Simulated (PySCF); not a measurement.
Stepwise substitution at one centre (Ga C2H5-I). Isolated molecules, 0 K electronic values unless said otherwise. One relaxed conformer stands for each flexible species; it need not be the lowest. Strings in code marks are SMILES.

All values below come from PBE-D3(BJ)/def2-TZVP // PBE-D3(BJ)/def2-SVP (PySCF). Excitations are Tamm–Dancoff values on a coarser integration grid. The basis has no diffuse functions, so Rydberg states are missing or too high.

| species | LUMO (eV) | S1 excitation (TDA) (eV) | S1 oscillator strength | HOMO (eV) |
|---|---|---|---|---|
| 0 of 3 C2H5 replaced by I (`[Ga]([CH2]C)([CH2]C)[CH2]C`) | -1.37 | 4.38 | [?] | -5.66 |
| 1 of 3 C2H5 replaced by I | -1.90 | [?] | [?] | -5.91 |
| 2 of 3 C2H5 replaced by I | -2.35 | 4.04 | [?] | -6.36 |
| 3 of 3 C2H5 replaced by I | -3.46 | 3.34 | 0.000 | -6.65 |

Some entries are withheld; supply them.


- 0 of 3 C2H5 replaced by I (`[Ga]([CH2]C)([CH2]C)[CH2]C`), S1 oscillator strength: 0.000
- 1 of 3 C2H5 replaced by I, S1 excitation (TDA) (eV): 4.06
- 1 of 3 C2H5 replaced by I, S1 oscillator strength: 0.000
- 2 of 3 C2H5 replaced by I, S1 oscillator strength: 0.000
